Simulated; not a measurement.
Reaction (redistribution): `O[Si]1(Br)CC1` + `C[BH][ZnH]` → `Br[SiH]1CC1` + `C[BH][Zn][OH]`

Isolated molecules relaxed with PBE0-D4/def2-TZVP; ΔE leaves out vibrations. CBS: MP2 limit from def2 TZ/QZ plus the TZ coupled-cluster correction, frozen cores. For Br outer-core shells are correlated without core-valence functions, which leaves a few kJ/mol of doubt a bond. Scalar relativity is left out up to krypton. Each species was taken in one conformer, which may not be the lowest.

```csv
level,ΔE (kcal/mol)
MP2/def2-TZVPP,5.7
HF/def2-QZVPP,9.5
```

Question: What does CCSD(T)/CBS give? (Best estimate.)

Answer: Computed: +5.2 kcal/mol. The listed levels differ from it by 0.5, 4.3 kcal/mol.

Largest T1 diagnostic among the species: 0.016.

From PBE to PBE0 (25 % exact exchange), in def2-TZVPP and without D4, ΔE moves by +2.2 kcal/mol. In def2-TZVPP, CCSD(T) changes the Hartree–Fock value by −3.5 kcal/mol (the triples alone add −0.5 kcal/mol) and MP2 changes it by −4.5 kcal/mol. The D4 term adds +1.2 kcal/mol with B3LYP and +0.6 kcal/mol with PBE0; it sums over pairs of atoms, weighted by their polarisabilities, and B3LYP, whose exchange is more repulsive, gets the larger term.

B3LYP here is the variant with VWN-RPA as its local correlation; programs differ in this.

CCSD(T)/CBS has its own doubt, a few kJ/mol and more with outer-core shells, so smaller differences from it don't rank the levels.

Wall times of runs on species here (8 to 10 atoms): PBE0-D4/def2-TZVPP single point (4 runs), 1.6 to 3.1 s each on 2 to 4 threads; CCSD(T)/def2-TZVPP single point (2 runs), 93 s to 3.1 min each on 4 threads. They ran on various Arm Neoverse and Intel Xeon processors. The hosts were shared, and the program was a development build.
